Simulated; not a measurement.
Two members of one family (Series [Mn(IV)(acac)2X2]), computed with an electronic-structure code in the gas phase. HOMO and LUMO are taken over both spins. Binding counts from free atoms in the multiplicity of their measured ground term, without zero-point energy. Names give formal oxidation states. The structures are stationary points that may keep the symmetry of their start. Remarks come from the PBE and PBE0 runs and from stability tests at other levels; not every state was tested.

First: cis-MnBr2(acac)2 (quartet, charge 0, PBE-D4/def2-SVP geometry).

```
atom   x (Å)   y (Å)   z (Å)
 Mn1   0.434  -1.166  -0.068
 Br2   2.635  -2.042  -0.073
 Br3  -0.659  -3.261  -0.235
  O4   1.173   0.639   0.165
  C5   1.707   1.370  -0.740
  C6   2.364   2.629  -0.231
  C7   1.717   1.065  -2.119
  C8   1.082  -0.069  -2.659
  C9   1.063  -0.307  -4.147
 O10   0.485  -0.977  -1.973
 H11   2.649   3.318  -1.047
 H12   1.686   3.141   0.480
 H13   3.274   2.344   0.338
 H14   2.198   1.770  -2.807
 H15   1.468   0.548  -4.717
 H16   0.025  -0.524  -4.473
 H17   1.663  -1.214  -4.369
 O18   0.345  -1.250   1.844
 C19  -0.673  -1.028   2.596
 C20  -0.447  -1.344   4.051
 C21  -1.914  -0.534   2.150
 C22  -2.158  -0.159   0.811
 C23  -3.495   0.409   0.407
 O24  -1.311  -0.269  -0.143
 H25  -1.290  -1.025   4.690
 H26  -0.302  -2.440   4.157
 H27   0.491  -0.863   4.392
 H28  -2.713  -0.388   2.886
 H29  -4.129   0.660   1.277
 H30  -4.021  -0.341  -0.221
 H31  -3.344   1.308  -0.223
```

```json
{"level": "PBE-D4/def2-SVP", "HOMO (eV)": "-5.45", "LUMO (eV)": "-4.05", "gap (eV)": "1.40", "binding per atom (eV)": "4.68"}
{"level": "PBE-D4/def2-TZVP", "HOMO (eV)": "-5.64", "LUMO (eV)": "-4.16", "gap (eV)": "1.48", "binding per atom (eV)": "4.61"}
{"level": "r2SCAN-D4/def2-TZVP", "HOMO (eV)": "-5.91", "LUMO (eV)": "-4.14", "gap (eV)": "1.77", "binding per atom (eV)": "4.47"}
{"level": "PBE0-D4/def2-SVP", "HOMO (eV)": "-6.78", "LUMO (eV)": "-3.83", "gap (eV)": "2.95", "binding per atom (eV)": "4.50"}
{"level": "PBE0-D4/def2-TZVP", "HOMO (eV)": "-6.89", "LUMO (eV)": "-3.78", "gap (eV)": "3.11", "binding per atom (eV)": "4.43"}
```

Metal–donor distances: 2 × Br 2.37 Å, 4 × O 1.92 to 1.96 Å. Remarks: spin-contaminated (⟨S²⟩ up to 3.97), spin-contaminated (⟨S²⟩ up to 1.79) (doublet).

Second: cis-MnF2(acac)2 (quartet, charge 0, PBE-D4/def2-SVP geometry).

Cartesian coordinates in Å:
```
Mn -0.4572 0.4832 -0.6629
F -0.6514 2.2094 -0.9354
F -1.4055 -0.0352 -2.0509
O 0.6683 0.9110 0.8660
C 0.2774 1.5850 1.8826
C 1.3840 2.1231 2.7539
C -1.0748 1.8104 2.2185
C -2.1414 1.2019 1.5278
C -3.5567 1.3255 2.0338
O -2.0174 0.4934 0.4642
H 1.0095 2.5661 3.6940
H 2.1045 1.3118 2.9806
H 1.9412 2.8947 2.1833
H -1.3007 2.3914 3.1214
H -3.6150 1.8514 3.0034
H -4.0046 0.3170 2.1253
H -4.1579 1.8742 1.2800
O 1.1359 0.4404 -1.7453
C 1.5771 -0.6039 -2.3478
C 2.6109 -0.3224 -3.4084
C 1.1852 -1.9261 -2.0584
C 0.3536 -2.2528 -0.9654
C 0.0973 -3.6932 -0.6014
O -0.2139 -1.3935 -0.2049
H 3.0444 -1.2450 -3.8329
H 2.1382 0.2708 -4.2180
H 3.4156 0.3084 -2.9804
H 1.6356 -2.7426 -2.6378
H 0.7309 -4.3963 -1.1706
H -0.9705 -3.9233 -0.7994
H 0.2575 -3.8350 0.4851
```

Question: Estimate how these quantities change from the first to the second (second minus first).

Answer: 
```
              level  Δ HOMO (eV)  Δ LUMO (eV)  Δ gap (eV)  Δ binding per atom (eV)
    PBE-D4/def2-SVP        -0.15         0.33        0.47                     0.12
   PBE-D4/def2-TZVP        -0.09         0.36        0.46                     0.12
r2SCAN-D4/def2-TZVP        -0.20         0.45        0.64                     0.11
   PBE0-D4/def2-SVP        -0.23         0.58        0.81                     0.10
  PBE0-D4/def2-TZVP        -0.18         0.63        0.80                     0.10
```

Metal–donor distances: 2 × F 1.76 Å, 4 × O 1.93 to 1.95 Å. Remarks: spin-contaminated (⟨S²⟩ up to 1.76) (doublet).

Wall-clock times with 31 atoms in the input: PBE-D4/def2-SVP single point (2 runs), 5.5 to 9 s each; PBE0-D4/def2-SVP single point (2 runs), 5.5 to 13 s each; r2SCAN-D4/def2-TZVP single point (3 runs), 10 to 19 s each; PBE-D4/def2-TZVP single point (3 runs), 9 to 16 s each; PBE0-D4/def2-TZVP single point (3 runs), 9.5 to 14 s each; PBE-D4/def2-SVP relaxation (2 runs), 78 s to 2.4 min each. They ran on one NVIDIA H100 GPU, with 2 threads of AMD EPYC 7R13. Launch command of the longest: `dft run in.yaml --threads 2 --pin off --events-out ev --progress --plain --max-ram 32768MiB --backend cuda --devices 0, --max-vram 18GiB`. This isn't a like-for-like benchmark. The hosts and some GPUs were shared, and the program was a development build.
